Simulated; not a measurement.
`BSB` + `FC1N[SiH2]1` → `BN1[SiH2]C1F` + `BS`  (ligand exchange at a B–S bond)

Calculated with an electronic-structure code (gas phase, PBE0-D4/def2-TZVP geometries, no zero-point term in ΔE). CCSD(T)/CBS is the MP2 limit (def2-TZVPP, def2-QZVPP) plus CCSD(T) − MP2 in def2-TZVPP, frozen cores. This one scheme is used for every species. Functionals use def2-TZVPP.

| level | ΔE (eV) |
| --- | --- |
| B2PLYP | -0.72 |
| MP2/def2-TZVPP | -0.68 |
| MP2/def2-QZVPP | -0.65 |
| HF/CBS(def2) | -0.71 |

(1) What does CCSD(T)/CBS give? (Best estimate.)

Largest T1 diagnostic among the species: 0.015.

## Answers

(1) The program gave: -0.67 eV. The listed levels differ from it by -0.05, -0.01, 0.02, -0.04 eV.

CCSD(T)/CBS has its own doubt, a few kJ/mol and more with outer-core shells, so smaller differences from it don't rank the levels.

Wall-clock times of runs on species here: PBE0-D4/def2-TZVP vibrational analysis (3 runs), 8 to 98 s each. They ran on 2 threads of AMD EPYC 7R13 or Arm Neoverse V1. Shared hosts; development build.
